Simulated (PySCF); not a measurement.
Isomers of C8H9F, from PBE0-D3(BJ)/def2-SVP geometry optimisation, gas phase (PySCF). One conformer each, no zero-point energy, no frequencies.

**Question.** Which is lowest in electronic energy at this level?
A. `[CH3:1][CH2:2][c:3]1[cH:4][cH:5][c:6]([F:7])[cH:8][cH:9]1` with C1–C2–C3–C4 89° (1-ethyl-4-fluorobenzene): A = 4436, B = 929.9, C = 825.1 MHz, dipole 1.75 D
B. 5-fluoro-m-xylene (`c1(C)cc(C)cc(c1)F`): A = 1760, B = 1747, C = 886.5 MHz, dipole 1.77 D
C. `CC1=C[C@@]2(C=C1)C[C@H]2F`: A = 3334, B = 1145, C = 966.3 MHz, dipole 1.29 D
D. `[CH3:1][c:2]1[cH:3][cH:4][cH:5][cH:6][c:7]1[CH2:8][F:9]` with C6–C7–C8–F9 1°: A = 2423, B = 1455, C = 919.5 MHz, dipole 1.78 D
E. `[CH3:1][C@@H:2]([F:3])[c:4]1[cH:5][cH:6][cH:7][cH:8][cH:9]1` with C1–C2–C4–C5 82° (PhCHFCH3): A = 3474, B = 1128, C = 949.1 MHz, dipole 1.60 D
F. `[CH2:1]=[CH:2]/[CH:3]=[CH:4]/[CH:5]=[CH:6]/[CH:7]=[CH:8]/[F:9]` with C1–C2–C3–C4 180°, C3–C4–C5–C6 180°, C5–C6–C7–C8 180°: A = 18153, B = 376.3, C = 368.7 MHz, dipole 0.95 D

**Answer.** B. That is 5-fluoro-m-xylene, `CC1=CC(C)=CC(F)=C1`, 3.1 kcal/mol below the next.

| SMILES | mapped SMILES | E (Eh) | relative (kcal/mol) | relative (kJ/mol) | dipole (D) |
| --- | --- | --- | --- | --- | --- |
| Cc1cc(C)cc(F)c1 | [CH3:1][c:2]1[cH:3][c:4]([CH3:5])[cH:6][c:7]([F:8])[cH:9]1 | -409.37172 | 0.0 | 0.0 | 1.77 |
| CCc1ccc(F)cc1 | [CH3:1][CH2:2][c:3]1[cH:4][cH:5][c:6]([F:7])[cH:8][cH:9]1 | -409.36673 | 3.1 | 13.1 | 1.75 |
| C[C@@H](F)c1ccccc1 | [CH3:1][C@@H:2]([F:3])[c:4]1[cH:5][cH:6][cH:7][cH:8][cH:9]1 | -409.36567 | 3.8 | 15.9 | 1.60 |
| Cc1ccccc1CF | [CH3:1][c:2]1[cH:3][cH:4][cH:5][cH:6][c:7]1[CH2:8][F:9] | -409.36280 | 5.6 | 23.4 | 1.78 |
| CC1=C[C@@]2(C=C1)C[C@H]2F | [CH3:1][C:2]1=[CH:3][C@@:4]2([CH:5]=[CH:6]1)[CH2:7][C@H:8]2[F:9] | -409.29896 | 45.7 | 191.0 | 1.29 |
| C=C/C=C/C=C/C=C/F | [CH2:1]=[CH:2]/[CH:3]=[CH:4]/[CH:5]=[CH:6]/[CH:7]=[CH:8]/[F:9] | -409.27712 | 59.4 | 248.4 | 0.95 |

As drawn, the lowest has an aromatic ring, which the highest lacks; the highest has a C=C bond outside aromatic rings, which the lowest lacks.

Cost: 6 timed runs behind this (PBE0-D3(BJ)/def2-SVP geometry optimisation; inputs of 18 atoms) needed 64 s to 2.2 min of wall time each (median 95 s), on one thread of Arm Neoverse N1 or Arm Neoverse V1 (where recorded). Some hosts were shared with other jobs, which can slow a run.
